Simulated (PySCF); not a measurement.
²⁹Si chemical shifts

Gas phase, equivalent nuclei averaged, one computed conformer, relativity neglected. Coordinates at the GFN2-xTB level; GIAO PBE0/pcSseg-1 shieldings; PySCF 2.14.0 with density-fitted response routines.

Shieldings were converted by a linear fit to measured shifts: ²⁹Si (scatter 8.9 ppm rms, 25.8 ppm with the 6 outliers that the fit left out vs TMS, solution or neat liquid). Occasional misses reach two or three times the rms, and more in compound classes unlike the fitted ones.

Question: Give the ²⁹Si shifts of `C=C(C)[Si@H](S)N([SiH3])[SiH3]`, `CC#CC(=O)C(=O)[SiH2][SiH2]P`, `C#C[C@@H]1CC[SiH2][Si@H]1F`, `CC1=C[SiH2]C=C[Si@@H]1F`.

Answer: 
```csv
compound,environment,δ (ppm)
[CH2:1]=[C:2]([CH3:3])[Si@H:4]([SH:5])[N:6]([SiH3:7])[SiH3:8],"Si4: silicon bonded to C, N, S, H",-12.3
[CH2:1]=[C:2]([CH3:3])[Si@H:4]([SH:5])[N:6]([SiH3:7])[SiH3:8],"Si7/8: silicon bonded to N, 3 H (×2)",-51.2
[CH3:1][C:2]#[C:3][C:4](=[O:5])[C:6](=[O:7])[SiH2:8][SiH2:9][PH2:10],"Si8: silicon bonded to C, Si, 2 H",-60.5
[CH3:1][C:2]#[C:3][C:4](=[O:5])[C:6](=[O:7])[SiH2:8][SiH2:9][PH2:10],"Si9: silicon bonded to P, Si, 2 H",-78.4
[CH:1]#[C:2][C@@H:3]1[CH2:4][CH2:5][SiH2:6][Si@H:7]1[F:8],"Si7: silicon bonded to C, F, Si, H, in a 5-membered ring",26.3
[CH:1]#[C:2][C@@H:3]1[CH2:4][CH2:5][SiH2:6][Si@H:7]1[F:8],"Si6: silicon bonded to C, Si, 2 H, in a 5-membered ring",-72.5
[CH3:1][C:2]1=[CH:3][SiH2:4][CH:5]=[CH:6][Si@@H:7]1[F:8],"Si7: silicon bonded to 2 C, F, H, in a 6-membered ring",-27.5
[CH3:1][C:2]1=[CH:3][SiH2:4][CH:5]=[CH:6][Si@@H:7]1[F:8],"Si4: silicon bonded to 2 C, 2 H, in a 6-membered ring",-67.3
```

Question: Order these by ²⁹Si shift, lowest first.
A. CC[SiH](CC)CF
B. [SiH3]c1pcpcp1
C. CCCS[SiH2]C1=CC[C@@H]1F

Answer: B (-56.9 ppm, silicon bonded to C, 3 H), C (-39.8 ppm, silicon bonded to C, S, 2 H), A (-19.4 ppm, silicon bonded to 3 C, H).

Time and hardware: 7 timed runs behind this (PBE0/pcSseg-1 NMR shielding; inputs of 12 to 23 atoms) needed 32 s to 2.1 min of wall time each (median 54 s), on one thread of various Arm Neoverse and Intel Xeon processors. The hosts were shared, so the times are rough.
